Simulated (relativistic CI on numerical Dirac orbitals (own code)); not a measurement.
Energy levels of Cn89+

These numbers are calculated, not measured: Dirac-Coulomb-Breit CI, KLI orbitals optimised for each configuration, model QED (radiative potential, 1s self-energy scaled to tabulated hydrogen-like ionisation energies up to Z = 110 and extrapolated), unscaled Slater integrals (own radial code, finite nucleus).

Configurations in the expansion (outside the closed core [Ne]): 3s2 3p6 3d5, 3s2 3p5 3d6, 3s2 3p4 3d7, 3s 3p6 3d6, 3p6 3d7, 3s 3p5 3d7, 3s2 3p6 3d4 4s, 3s2 3p6 3d4 4p, 3s2 3p4 3d6 4s, 3s2 3p5 3d5 4s, 3s2 3p6 3d4 4f, 3s2 3p6 3d3 4s2, 3s2 3p6 3d4 5s, 3p6 3d6 4s, 3p6 3d5 4s2. Levels of other configurations are missing.

| No. | Configuration | Term | J | E (Ry) | % | Landé g | jj configuration (%) |
| --- | --- | --- | --- | --- | --- | --- | --- |
| 41 | 3s2 3p6 3d5 | 2G | 9/2 | 110.565 | 45 | 1.098 | 3d3/2 3d5/2^4 (100) |
| 42 | 3s2 3p6 3d5 | 2D | 5/2 | 111.249 | 51 | 1.093 | 3d3/2 3d5/2^4 (100) |
| 43 | 3p5 3d6(5D) | 6F° | 11/2 | 111.364 | 46 | 1.215 | 3p3/2^3 3d3/2^3 3d5/2^3 (99) |
| 44 | 3s2 3p6 3d5 | 2G | 7/2 | 111.713 | 43 | 1.021 | 3d3/2 3d5/2^4 (100) |
| 45 | 3p5 3d6(5D) | 6F° | 9/2 | 111.717 | 35 | 1.292 | 3p3/2^3 3d3/2^3 3d5/2^3 (100) |
| 46 | 3p5 3d6(3G) | 4H° | 13/2 | 111.720 | 66 | 1.150 | 3p3/2^3 3d3/2^3 3d5/2^3 (100) |
| 47 | 3s2 3p6 3d5 | 2S | 1/2 | 112.434 | 40 | 1.505 | 3d3/2 3d5/2^4 (99) |
| 48 | 3p5 3d6(3H) | 4I° | 15/2 | 112.495 | 63 | 1.120 | 3p3/2^3 3d3/2^3 3d5/2^3 (100) |
| 49 | 3p5 3d6(3P) | 4P° | 5/2 | 112.757 | 24 | 1.237 | 3p3/2^3 3d3/2^3 3d5/2^3 (100) |
| 50 | 3p5 3d6(3F) | 2D° | 3/2 | 112.783 | 31 | 0.999 | 3p3/2^3 3d3/2^3 3d5/2^3 (100) |
| 51 | 3p5 3d6(3F) | 4F° | 7/2 | 112.811 | 32 | 1.301 | 3p3/2^3 3d3/2^3 3d5/2^3 (100) |
| 52 | 3p5 3d6(5D) | 6D° | 9/2 | 112.935 | 23 | 1.192 | 3p3/2^3 3d3/2^3 3d5/2^3 (100) |
| 53 | 3p5 3d6(3G) | 2F° | 7/2 | 113.192 | 35 | 1.108 | 3p3/2^3 3d3/2^3 3d5/2^3 (100) |
| 54 | 3p5 3d6(3H) | 2I° | 13/2 | 113.576 | 46 | 1.102 | 3p3/2^3 3d3/2^3 3d5/2^3 (100) |
| 55 | 3p5 3d6(3G) | 4G° | 11/2 | 113.861 | 42 | 1.129 | 3p3/2^3 3d3/2^3 3d5/2^3 (100) |
| 56 | 3p5 3d6(3D) | 4P° | 1/2 | 114.015 | 35 | 1.677 | 3p3/2^3 3d3/2^3 3d5/2^3 (100) |
| 57 | 3p5 3d6(1F) | 2G° | 9/2 | 114.025 | 33 | 1.107 | 3p3/2^3 3d3/2^3 3d5/2^3 (100) |
| 58 | 3p5 3d6(3D) | 2P° | 3/2 | 114.341 | 26 | 1.249 | 3p3/2^3 3d3/2^3 3d5/2^3 (100) |
| 59 | 3p5 3d6(3P) | 4D° | 7/2 | 114.618 | 30 | 1.139 | 3p3/2^3 3d3/2^3 3d5/2^3 (100) |
| 60 | 3s2 3p6 3d5 | 2D | 3/2 | 114.666 | 72 | 0.818 | 3d3/2 3d5/2^4 (100) |
| 61 | 3p5 3d6(3F) | 4D° | 5/2 | 115.335 | 19 | 1.129 | 3p3/2^3 3d3/2^3 3d5/2^3 (100) |
| 62 | 3p5 3d6(3F) | 4G° | 9/2 | 115.731 | 37 | 1.124 | 3p3/2^3 3d3/2^3 3d5/2^3 (100) |
| 63 | 3p5 3d6(1S) | 2P° | 3/2 | 115.941 | 35 | 1.133 | 3p3/2^3 3d3/2^3 3d5/2^3 (99) |
| 64 | 3p5 3d6(5D) | 4D° | 5/2 | 115.989 | 42 | 1.234 | 3p3/2^3 3d3/2^3 3d5/2^3 (100) |
| 65 | 3p5 3d6(1G) | 2H° | 11/2 | 116.529 | 59 | 1.101 | 3p3/2^3 3d3/2^3 3d5/2^3 (100) |
| 66 | 3p5 3d6(1F) | 2F° | 7/2 | 116.692 | 41 | 1.077 | 3p3/2^3 3d3/2^3 3d5/2^3 (100) |
| 67 | 3p5 3d6(1F) | 2F° | 5/2 | 116.990 | 25 | 1.173 | 3p3/2^3 3d3/2^3 3d5/2^3 (99) |
| 68 | 3p5 3d6(1D) | 2F° | 7/2 | 117.041 | 26 | 1.121 | 3p3/2^3 3d3/2^3 3d5/2^3 (99) |
| 69 | 3p5 3d6(3P) | 2D° | 3/2 | 117.306 | 41 | 1.156 | 3p3/2^3 3d3/2^3 3d5/2^3 (100) |
| 70 | 3p5 3d6(3D) | 4P° | 1/2 | 117.532 | 32 | 1.270 | 3p3/2^3 3d3/2^3 3d5/2^3 (99) |

Energies count from the lowest computed level; ° marks odd parity. Percentages are summed over parent terms; the parents shown are those of the largest component, closed shells are left out there. Filled j subshells are mostly left out of the jj labels.

The mean weight of the leading LS term, summed over parents, in these 30 levels is 39 %, and that of the leading jj configuration (from the same eigenvectors) 100 %, so jj coupling describes them better and the LS labels are nominal.

At this charge energies of transitions that change n are usually good to better than 1 %, and those within a shell (Δn = 0) to a few per cent.

LS names give the leading component of a level, which can be under half, so a name can repeat, a term be missing and a line seem to break the LS rules.

The calculation behind this took 1.8 s on one thread (processor not recorded).
